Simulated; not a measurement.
`CC(F)[SiH2][SiH3]` + H–F → `CC(F)[SiH2]F` + SiH₄  (cleavage of the Si–Si bond)

Isolated molecules relaxed with PBE0-D4/def2-TZVP; ΔE leaves out vibrations. CCSD(T)/CBS adds triple-zeta CCSD(T) − MP2 to the extrapolated MP2 energy (def2 sets, frozen cores). This one scheme is used for every species. Each species was taken in one conformer, which may not be the lowest.

```csv
level,ΔE (kcal/mol)
HF/def2-QZVPP,-39.6
HF/CBS(def2),-39.7
```

Task: What does CCSD(T)/CBS give? (An estimate is asked.)

Result: the program gave: -30.5 kcal/mol. The listed levels differ from it by -9.1, -9.2 kcal/mol.

Largest T1 diagnostic among the species: 0.012.

The D4 term adds +2.1 kcal/mol with B3LYP and +1.2 kcal/mol with PBE0; it sums over pairs of atoms, weighted by their polarisabilities, and B3LYP, whose exchange is more repulsive, gets the larger term. From PBE to PBE0 (25 % exact exchange), in def2-TZVPP and without D4, ΔE moves by −1.1 kcal/mol. In def2-TZVPP, CCSD(T) changes the Hartree–Fock value by +8.2 kcal/mol (the triples alone add +1.1 kcal/mol) and MP2 changes it by +7.1 kcal/mol.

B3LYP here is the variant with VWN-RPA as its local correlation; programs differ in this.

CCSD(T)/CBS has its own doubt, a few kJ/mol and more with outer-core shells, so smaller differences from it don't rank the levels.

Wall-clock times of runs on species here (2 to 14 atoms): PBE0-D4/def2-TZVPP single point (4 runs), 0.15 to 3.5 s each; CCSD(T)/def2-TZVPP single point (4 runs), 0.25 s to 12 min each. They ran on 2 to 4 threads of Arm Neoverse V2 (where recorded). Some hosts were shared, so the times are rough. The program was a development build.
